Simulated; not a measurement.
Neutral carbon, 6 electrons, occupied as [He] 2s2 2p2.

Calculated with a radial shooting solver on a logarithmic mesh with Libxc functionals: non-relativistic Kohn-Sham, OLYP, spin-polarised, spherical densities, point nucleus; open shells are filled with parallel spins first.

Energy parts (hartree):
total: -37.84292
kinetic: 37.73936
electron-nucleus: -88.19520
Hartree: 17.80877
exchange-correlation: -5.19586

Orbitals (lengths in bohr, moments of r in powers of bohr; r(max) is where P^2 peaks; r(90%) holds 90 % of the orbital's charge):
| orbital | occ. | eigenvalue (hartree) | r(90%) | <r> | r(max) | <r^4> |
|---|---|---|---|---|---|---|
| 1s up | 1 | -10.03973 | 0.485 | 0.2704 | 0.1742 | 0.02611 |
| 1s down | 1 | -10.02067 | 0.484 | 0.2697 | 0.1741 | 0.02562 |
| 2s up | 1 | -0.53823 | 2.45 | 1.544 | 1.207 | 16.05 |
| 2s down | 1 | -0.43354 | 2.62 | 1.623 | 1.234 | 21.50 |
| 2p up | 2 | -0.21797 | 2.99 | 1.739 | 1.196 | 39.93 |
| 2p down | 0 | -0.12876 | 3.77 | 2.075 | 1.272 | 96.03 |

The highest occupied level is 2p up at -5.931 eV. The density falls to 0.001 e/bohr^3 at r = 3.63 bohr. Virial ratio -V/T = 2.00274. The spin density at the nucleus is 0.1108 e/bohr^3 (1s -0.1865, 2s 0.2972), a Fermi contact field of 5.81 T. The electron density at the nucleus is 128.1 e/bohr^3. For comparison, the ionisation energy in NIST's Atomic Spectra Database is 11.260 eV (measured). In exact Kohn-Sham theory the highest level is minus the ionisation energy, but local and semilocal functionals leave it too shallow, through self-interaction and a potential that decays too fast; potentials with the right tail come closer. Summed over all electrons, <r^2> = 14.19 bohr^2, which gives a Langevin (diamagnetic) susceptibility term of -11.2 x 10^-6 cm^3/mol.

The calculation behind this took 0.12 s (wall time) on one thread (processor not recorded).
